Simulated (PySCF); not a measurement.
A PySCF script (with the pyscf-properties extension) for the NMR shieldings of `InChI=1S/C6H12GeOSi/c1-3-4-5-6(8-2)7-9-5/h1,5-6H,4,7,9H2,2H3/t5-,6-/m0/s1`, on a GFN2-xTB geometry:

```python
import basis_set_exchange as bse
import numpy as np
from pyscf import gto, dft
from pyscf.prop import nmr

atoms = """
C     2.929878    1.275874    1.109081
C     1.848016    1.535194    0.667463
C     0.540255    1.790722    0.100329
C    -0.018417    0.538838   -0.581177
Si   -1.793087    0.826869   -1.264359
Ge   -2.248619   -0.108256    0.852729
C    -0.321152   -0.546717    0.479419
O    -0.500486   -1.826149   -0.118691
C     0.682298   -2.480817   -0.495041
H     3.877598    1.066880    1.507120
H    -0.140443    2.102789    0.902703
H     0.621106    2.610629   -0.620590
H     0.718675    0.186962   -1.309080
H    -2.115686    0.006072   -2.429498
H    -2.081090    2.239919   -1.539120
H    -2.999174   -1.369499    1.198214
H    -2.439011    0.772291    2.081270
H     0.464974   -0.601670    1.243415
H     1.218245   -1.944957   -1.286614
H     0.392949   -3.464200   -0.862777
H     1.354251   -2.593831    0.364733
"""
names = dict.fromkeys(["C", "Si", "Ge", "O", "H"], "pcSseg-1")
basis = {el: gto.basis.parse(bse.get_basis(n, elements=[el], fmt="nwchem")) for el, n in names.items()}
mol = gto.M(atom=atoms, basis=basis, charge=0, verbose=0)
mf = dft.RKS(mol, xc="PBE0")
mf.grids.level = 2
mf.grids.alignment = dft.numint.BLKSIZE   # the property module wants whole blocks of grid points
mf.conv_tol = 1e-9
mf.kernel()

calc = nmr.RKS(mf)   # GIAO
C = mf.mo_coeff
Co = C[:, mf.mo_occ > 0]
resp = mf.gen_response(singlet=True, hermi=2)
def vind(x):   # induced exchange potential for any number of trial vectors
    d = np.einsum("pi,xij,qj->xpq", C, 2 * x.reshape(-1, C.shape[1], Co.shape[1]), Co, optimize=True)
    return np.einsum("xpq,pi,qj->xij", resp(d - d.transpose(0, 2, 1)), C, Co, optimize=True).ravel()
mo1, _ = nmr.rhf.solve_mo1(calc, with_cphf=vind)
sigma = calc.kernel(mo1)
for i, s in enumerate(sigma):   # ppm
    w = np.linalg.eigvalsh((s + s.T) / 2)
    print("%2d %-2s iso %8.1f  s11 %8.1f  s22 %8.1f  s33 %8.1f" % (i, mol.atom_pure_symbol(i), w.mean(), *w))
```

**Question.** What are the results?

**Answer.** 
```
 0 C  iso    111.6  s11     37.0  s22     43.8  s33    254.1
 1 C  iso     97.6  s11     -7.9  s22      6.2  s33    294.6
 2 C  iso    165.7  s11    147.7  s22    167.6  s33    181.7
 3 C  iso    153.1  s11    138.3  s22    158.1  s33    162.8
 4 Si iso    383.8  s11    332.5  s22    371.8  s33    447.0
 5 Ge iso   1518.7  s11   1401.3  s22   1484.5  s33   1670.4
 6 C  iso     95.4  s11     70.1  s22     82.7  s33    133.3
 7 O  iso    298.9  s11    270.8  s22    292.4  s33    333.4
 8 C  iso    129.5  s11     90.2  s22    114.8  s33    183.5
 9 H  iso     30.3  s11     24.6  s22     25.2  s33     41.0
10 H  iso     29.4  s11     24.3  s22     30.6  s33     33.2
11 H  iso     29.1  s11     22.5  s22     29.1  s33     35.6
12 H  iso     29.4  s11     26.0  s22     28.4  s33     33.7
13 H  iso     26.8  s11     23.7  s22     24.5  s33     32.2
14 H  iso     27.3  s11     23.5  s22     25.1  s33     33.3
15 H  iso     27.4  s11     20.7  s22     22.6  s33     38.7
16 H  iso     26.8  s11     20.2  s22     22.8  s33     37.5
17 H  iso     27.3  s11     24.5  s22     28.0  s33     29.5
18 H  iso     28.0  s11     23.7  s22     26.3  s33     33.9
19 H  iso     28.0  s11     23.5  s22     25.4  s33     34.9
20 H  iso     28.7  s11     25.3  s22     25.7  s33     35.2
```

These numbers come from an equivalent density-fitted implementation of the same equations, which agrees with the script to about 0.01 ppm for H and up to a few tenths of a ppm for heavy atoms, so last digits may differ.

Relativistic effects, spin–orbit coupling among them, are left out; they matter for Ge and for the light atoms bonded to it.

Size and cost of the density-fitted run: 244 basis functions, 72 s wall time on 1 thread of an Arm Neoverse V1, shared host; peak memory 1.2 GiB.
